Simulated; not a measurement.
Reactions of C3H6N2 (`N=CCC=N`).

Isolated molecules relaxed with PBE0-D4/def2-TZVP; ΔE leaves out vibrations. CCSD(T)/CBS adds triple-zeta CCSD(T) − MP2 to the extrapolated MP2 energy (def2 sets, frozen cores). This one scheme is used for every species. Elements past krypton have def2 core potentials. For Br, I outer-core shells are correlated without core-valence functions, which leaves a few kJ/mol of doubt a bond. Scalar relativity is left out up to krypton. One conformer a species, not always the lowest.

```json
{"reaction": "`N=CCC=N` + CH₃SH → `CSC=N` + `CC=N`", "CCSD/CBS(def2) (kcal/mol)": "-3.5"}
{"reaction": "`N=CCC=N` + NH₃ → `N=CCN` + `C=N`", "CCSD/CBS(def2) (kcal/mol)": "13.0"}
{"reaction": "`N=CCC=N` + `[OH][AlH2]` → `N=C[O][AlH2]` + `CC=N`", "CCSD/CBS(def2) (kcal/mol)": "1.6"}
{"reaction": "`N=CCC=N` + HBr → `N=CBr` + `CC=N`", "CCSD/CBS(def2) (kcal/mol)": "5.7"}
{"reaction": "`N=CCC=N` + HI → `N=CI` + `CC=N`", "CCSD/CBS(def2) (kcal/mol)": "4.9"}
{"reaction": "`N=CCC=N` + H–F → `N=CCF` + `C=N`", "CCSD/CBS(def2) (kcal/mol)": "17.5"}
```

Problem. Give the CCSD(T)/CBS values in the same order. (Best estimate.)

Solution. Computed: -4.4, 13.3, 1.5, 5.2, 4.1, 18.1 kcal/mol.

Largest T1 diagnostic: 0.015, for `N=C[O][AlH2]`.

Wall-clock times of runs on species here (2 to 11 atoms): PBE0-D4/def2-TZVP relaxation (15 runs), 0.76 s to 1.9 min each; PBE0-D4/def2-TZVP vibrational analysis (14 runs), 1.2 s to 2 min each. They ran on 2 to 4 threads of various AMD EPYC, Arm Neoverse and Intel Xeon processors (where recorded). Some hosts were shared with other jobs. The program was a development build.
